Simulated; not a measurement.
Consider the redistribution: `C[SiH2][NH][AlH2]` + `BB(C)F` → `B[SiH2]C` + `CB(F)[NH][AlH2]`.

Calculated with an electronic-structure code (gas phase, PBE0-D4/def2-TZVP geometries, no zero-point term in ΔE). CCSD(T)/CBS adds triple-zeta CCSD(T) − MP2 to the extrapolated MP2 energy (def2 sets, frozen cores). DFT in def2-TZVPP. B3LYP here is the variant with VWN-RPA as its local correlation; programs differ in this. Each species was taken in one conformer, which may not be the lowest. Close contacts that the SMILES don't draw, and that count in the energies: Al···F 2.01 Å in `CB(F)[NH][AlH2]`.

(1) Is it downhill or uphill in electronic energy at CCSD(T)/CBS, and by how much? (An estimate is asked.)

(2) What do these levels give: PBE-D4, B3LYP-D4, B2PLYP, r2SCAN, HF/def2-QZVPP, CCSD/CBS(def2)? (Best estimate.)

Largest T1 diagnostic among the species: 0.012.

## Answers

(1) Computed: Downhill: ΔE = -65.5 kJ/mol.

(2) Computed: PBE-D4 -67.0, B3LYP-D4 -57.9, B2PLYP -59.6, r2SCAN -69.0, HF/def2-QZVPP -49.7, CCSD/CBS(def2) -63.2 kJ/mol.

In def2-TZVPP, CCSD(T) changes the Hartree–Fock value by −15.9 kJ/mol (the triples alone add −2.3 kJ/mol) and MP2 changes it by −13.0 kJ/mol.

Wall times of runs on species here (9 to 12 atoms): PBE0-D4/def2-TZVPP single point (4 runs), 2 to 2.8 s each; PBE0-D4/def2-TZVP vibrational analysis (3 runs), 75 s to 1.7 min each. They ran on 2 to 4 threads of various AMD EPYC and Arm Neoverse processors. The hosts were shared, so the times are rough. The program was a development build.
